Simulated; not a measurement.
The numbers below are computed, except where a source is named.
Question: The mean radii <r> (bohr) of the occupied orbitals of an atom or ion are listed with their occupations. Code: a radial shooting solver on a logarithmic mesh with Libxc functionals. Model: Dirac Kohn-Sham, HCTH/407, spin-unpolarised, spherical densities, point nucleus.

orbital  occ.      <r>
1s1/2       2  0.01504
2s1/2       2  0.06250
2p1/2       2  0.05102
2p3/2       4  0.06044
3s1/2       2   0.1625
3p1/2       2   0.1532
3p3/2       4   0.1703
3d3/2       4   0.1474
3d5/2       6   0.1525
4s1/2       2   0.3562
4p1/2       2   0.3560
4p3/2       4   0.3912
4d3/2       4   0.3918
4d5/2       6   0.4027
4f5/2       6   0.4031
4f7/2       8   0.4089
5s1/2       2   0.7679
5p1/2       2   0.8090
5p3/2       4   0.8923
5d3/2       4    1.044
5d5/2       6    1.076
6s1/2       2    1.741
6p1/2       2    1.951

Name the element and its charge. Open shells, if any, fill j = l - 1/2 first.

Answer: Z = 86, radon, charge +4: Rn4+ in [Hg] 6p2. The 1s radius gives Z: for a bare nucleus <r> = (2 gamma + 1)/(2Z) with gamma = sqrt(1 - (Z/c)^2), 0.01487 bohr for Z = 86, and screening makes it slightly larger (0.01504 here). The occupations add up to 82, and the charge is Z minus that.

Cost: the calculation behind this took 0.26 s (wall time) on one thread of Arm Neoverse N1. The host was shared with other jobs.
